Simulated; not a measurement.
Values are calculated unless marked as measured or tabulated.
Exchange energies: the exact (Fock) value of the Kohn-Sham orbitals and density-functional approximations, as 100 (|E| - |E exact|)/|E exact|, negative where the magnitude is too small. Species: Se+ [Ar] 3d10 4s2 4p3; Sb3+ [Kr] 4d10 5s2; Mo [Kr] 4d5 5s1; Mc [Rn] 5f14 6d10 7s2 7p3. Code: a radial shooting solver on a logarithmic mesh with Libxc functionals. Model: non-relativistic Kohn-Sham, exchange-only PBE, spin-polarised, spherical densities, point nucleus. Every spin shell is full or empty, so the densities are truly spherical. Functionals are evaluated on that one density, not self-consistently.

functional            Se+      Sb3+        Mo        Mc
exact (hartree)  -85.1747  -162.906  -119.742  -620.386
LDA                 -5.59     -4.83     -5.17     -3.26
B88                 +0.15     +0.03     +0.08     +0.01
PBEsol              -2.49     -2.25     -2.37     -1.58
OPTX                +0.91     +1.26     +1.08     +2.27
B86b                +0.16     0.00     +0.06     -0.07
EV93                +0.14     -0.28     -0.14     -0.63
APBE                +0.53     +0.31     +0.40     +0.14
revTPSS             -0.71     -0.92     -0.83     -0.90
SCAN                +0.30     +0.17     +0.25     -0.08
MS2                 -0.34     -0.59     -0.47     -0.72
Tao-Mo              -0.57     -0.81     -0.71     -0.85
MVS                 +0.09     +0.07     +0.07     -0.01

Timing: 4 timed runs behind this needed 0.26 to 0.54 s of wall time each, on one thread (processor not recorded).
